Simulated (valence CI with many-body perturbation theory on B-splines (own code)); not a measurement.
The numbers below are computed, except where a source is named.
## Run record, No LXXXIX

Level of theory: relativistic CI+MBPT: four valence electrons over a frozen Dirac-Fock core [Ne], a basis of 11 s, 11 p, 10 d, 8 f, 5 g, 2 h functions for each j, with the one-electron correlation potential Σ1 (screened to all orders), the two-electron term Σ2, the three-electron term Σ3, Breit, model QED; selected single and double excitations, second order for the rest, scaled by the run's own slope (own B-spline code, finite nucleus).

Command, and the settings that its task file holds:

```sh
python run_cv.py task.json out
```

```
atom No  Z=102  mass_number=259  rms_radius_fm=5.8989
core [Ne]
valence 3s2 3p2
avg = 1
basis = M
breit = 1
cap = 32000
capref = 2000
cscale = 1
de = 0.0
dress = 0
eps = 2e-08
extrap = 1
h = 0.27
hh = 1
l2 = 3
lcore = 6
maxit = 60
n2 = 5
natural = 1
nlev = 150
nno = [5, 5, 5, 4, 2, 1]
nroot = 36
nsp = [6, 6, 5, 4, 3, 1]
pt2 = 1
qed = 1
rpa = 1
s1 = 1
s2 = 1
s3 = 1
screen = 1
tol = 2e-05
whole = 1
```

**Question.** Roughly how long does this run take on one core of Intel(R) Xeon(R) 6975P-C (Granite Rapids), and how much memory?

**Answer.** 73 s on 1 thread of Intel(R) Xeon(R) 6975P-C (Granite Rapids), on a shared host, peak memory 0.92 GiB.

Log. The first blocks belong to the next ion, which gives the ionisation energy. Fields: 2J, parity (1 odd), roots, reference size, generating configurations, candidates as configurations/state functions, variational space P, stored matrix elements, Davidson steps; e2 is the range of second-order energies in hartree. The first line gives the box (bohr), its intervals, the orbitals and the steps of their self-consistent field. Window is the range of levels sought, series limit the energy at which the first omitted orbital would enter, core excitation an estimate of the first excitation out of the core, left out the lowest levels not solved, and shifts from estimates the range by which levels moved from their first estimate, all in cm⁻¹.

```
rmax 2.1 intervals 55 orbitals 83 references ['3s2 3p2', '3s2 3p 3d', '3s 3p3', '3s2 3d2', '3s 3p2 3d'] scf 2 t 0.6
2J=1 par=1 roots 2 ref 37 generators 2 cand 3184/4631 P 2088/3135 nnz 1.9e+06 it 5
2J=1 par=1 roots 2 ref 37 generators 3 cand 2408/3538 P 2500/3784 nnz 2.6e+06 it 4
   second order: generators 7 cand 3346/5145 e2 -0.00001 -0.00000
reference levels 1206, estimated 486, window 51177537 1/cm; series limit 102766289, core excitation 126321962
2J=0 par=0 roots 13 ref 63 generators 15 cand 16684/29546 P 4181/6399 nnz 2.8e+06 it 5
2J=0 par=0 roots 13 ref 63 generators 21 cand 14254/25709 P 13292/22260 nnz 2.8e+07 it 5
   second order: generators 25 cand 14793/32539 e2 -0.00003 -0.00000
2J=2 par=0 roots 20 ref 129 generators 14 cand 20464/83849 P 1997/6400 nnz 4.4e+06 it 5
2J=2 par=0 roots 20 ref 129 generators 18 cand 19661/81076 P 8517/31996 nnz 6.8e+07 it 7
   second order: generators 21 cand 17621/86399 e2 -0.00086 -0.00026
2J=4 par=0 roots 29 ref 167 generators 21 cand 21907/119752 P 2038/7090 nnz 5.4e+06 it 7
2J=4 par=0 roots 29 ref 167 generators 26 cand 21289/117729 P 7636/32000 nnz 6.6e+07 it 8
   second order: generators 32 cand 26354/181540 e2 -0.00294 -0.00088
2J=4 par=1 roots 25 ref 161 generators 18 cand 21932/119800 P 1771/6592 nnz 4.9e+06 it 5
2J=4 par=1 roots 25 ref 161 generators 21 cand 21428/117917 P 7315/31992 nnz 7e+07 it 7
   second order: generators 27 cand 20483/126249 e2 -0.00520 -0.00082
2J=2 par=1 roots 24 ref 133 generators 17 cand 20437/83932 P 2184/6399 nnz 4.1e+06 it 5
2J=2 par=1 roots 24 ref 133 generators 23 cand 19609/81445 P 9003/31998 nnz 6.4e+07 it 8
   second order: generators 28 cand 20360/103917 e2 -0.00208 -0.00051
2J=6 par=1 roots 20 ref 134 generators 14 cand 22303/133193 P 1807/6398 nnz 4.5e+06 it 5
2J=6 par=1 roots 20 ref 134 generators 17 cand 21476/130427 P 7107/31989 nnz 7e+07 it 8
   second order: generators 26 cand 25338/181553 e2 -0.00323 -0.00129
2J=6 par=0 roots 17 ref 124 generators 10 cand 20789/121994 P 1593/6398 nnz 5e+06 it 5
2J=6 par=0 roots 17 ref 124 generators 15 cand 21613/130151 P 6453/31995 nnz 7.4e+07 it 7
   second order: generators 20 cand 25917/190044 e2 -0.00177 -0.00096
2J=0 par=1 roots 10 ref 50 generators 11 cand 16633/29196 P 4014/6400 nnz 3.1e+06 it 5
2J=0 par=1 roots 10 ref 50 generators 14 cand 14268/25346 P 13405/23831 nnz 3.4e+07 it 7
   second order: generators 17 cand 4877/7915 e2 -0.00003 -0.00000
2J=8 par=0 roots 13 ref 79 generators 11 cand 21354/124838 P 2078/6398 nnz 4.4e+06 it 5
...
2J=10 par=1 roots 5 ref 36 generators 7 cand 16145/95665 P 6724/31996 nnz 8e+07 it 6
   second order: generators 11 cand 16068/108538 e2 -0.00064 -0.00036
2J=12 par=1 roots 1 ref 11 generators 2 cand 8472/51105 P 2051/6400 nnz 5.2e+06 it 4
2J=12 par=1 roots 1 ref 11 generators 2 cand 7346/47213 P 4324/19355 nnz 4.5e+07 it 4
   second order: generators 3 cand 11278/71638 e2 -0.00010 -0.00010
2J=12 par=0 roots 1 ref 8 generators 3 cand 10649/60503 P 2106/6394 nnz 4.9e+06 it 4
2J=12 par=0 roots 1 ref 8 generators 3 cand 9549/56613 P 4760/21157 nnz 5.2e+07 it 5
   second order: generators 5 cand 12495/75137 e2 -0.00010 -0.00010
left out: unestimated 74217598, estimated 53819520, shifts from estimates -32 to 132
operators 0.7
```

The Davidson iterations converged.

The last digits are not significant, and no measured levels were compared; by estimate large intervals hold to a few tenths of a per cent, small ones and those within an open d or f shell to about a per cent. Among the levels kept, up to 640 cm⁻¹ of a level comes from second order outside the variational space, and about a tenth of that is noise between levels of different J, which matters for small intervals.

```
Valence energy                            : -2263.921 hartree
Ionisation energy                         : 14953 eV (NIST: 15000 ± 300 eV (theoretical))
Reference configurations for the orbitals : 3s2 3p2, 3s2 3p 3d, 3s 3p3, 3s2 3d2, 3s 3p2 3d
Radial orbitals                           : 83
Box radius                                : 2.117 bohr
Largest variational space                 : 32000
Lowest levels                             : (3s^2 3p1/2^2) J=0 0.00, (3s^2 3p1/2 3p3/2) J=1 130.09, (3s^2 3p1/2 3p3/2) J=2 131.00, (3s 3p1/2^2 3p3/2) J=2 151.64, (3s 3p1/2^2 3p3/2) J=1 153.98, (3s^2 3p1/2 3d3/2) J=2 154.42, (3s^2 3p1/2 3d3/2) J=1 160.39, (3s 3p1/2^2 3d3/2) J=1 176.53, (3s 3p1/2^2 3d3/2) J=2 177.42, (3s^2 3p1/2 3d5/2) J=2 182.84, (3s^2 3p1/2 3d5/2) J=3 183.14, (3s 3p1/2^2 3d5/2) J=3 204.45, (3s 3p1/2^2 3d5/2) J=2 206.11, (3s^2 3p3/2^2) J=2 262.09 Ry
```

Levels are named by their leading jj configuration (3d3/2^4 stands for four electrons in 3d with j = 3/2), which in mixed levels can hold well under half, so a name can repeat and another be missing.
